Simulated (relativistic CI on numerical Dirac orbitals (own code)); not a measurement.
# Sensitivity of the levels of At XLIV to α and to the nuclear radius

Calculated at this level of theory: Dirac-Coulomb-Breit CI, orbitals from a KLI potential per configuration, derivatives by finite differences, unscaled Slater integrals, QED left out (own radial code, finite nucleus).

Configurations in the expansion (outside the closed core [Ar] 3d10): 4s²4p⁶4d⁶, 4s²4p⁶4d⁵4f, 4s²4p⁴4d⁸, 4s4p⁶4d⁷, 4p⁶4d⁸, 4s²4p⁶4d⁵5s, 4s²4p⁶4d⁴5s², 4s4p⁶4d⁶5s. Levels of other configurations are missing.

With x = (α/α₀)² − 1 an excitation energy changes as ω = ω₀ + qx; K = 2q/ω₀ is the relative enhancement. Terms are leading LS components, so labels can repeat. The field-shift factor is F = δν/δ⟨r²⟩ for the transition from the lowest level.

Lowest level 4s²4p⁶4d⁶ ³F4.

```tsv
Level	ω₀ (cm⁻¹)	q (cm⁻¹)	K	F (GHz/fm²)
4s²4p⁶4d⁶ ³P2	27060	3027	0.224	-1.41
4s²4p⁶4d⁶ ³P0	95127	18030	0.379	1.24
4s²4p⁶4d⁶ ⁵D3	268202	308200	2.3	14.9
4s²4p⁶4d⁶ ⁵D4	276106	299100	2.17	15.1
4s²4p⁶4d⁶ ⁵D1	285024	309300	2.17	14.7
4s²4p⁶4d⁶ ³G5	311660	299200	1.92	15.4
4s²4p⁶4d⁶ ³H6	315450	298500	1.89	16
4s²4p⁶4d⁶ ³F2	331933	303500	1.83	13.3
4s²4p⁶4d⁶ ³D3	339937	304800	1.79	15
4s²4p⁶4d⁶ ³P0	372445	298000	1.6	14.2
4s²4p⁶4d⁶ ³P1	390732	310400	1.59	15.2
4s²4p⁶4d⁶ ³D2	393882	317300	1.61	15.8
4s²4p⁶4d⁶ ¹G4	394696	309500	1.57	16.2
```

At this charge energies of transitions that change n are usually good to better than 1 %, and those within a shell (Δn = 0) to a few per cent.
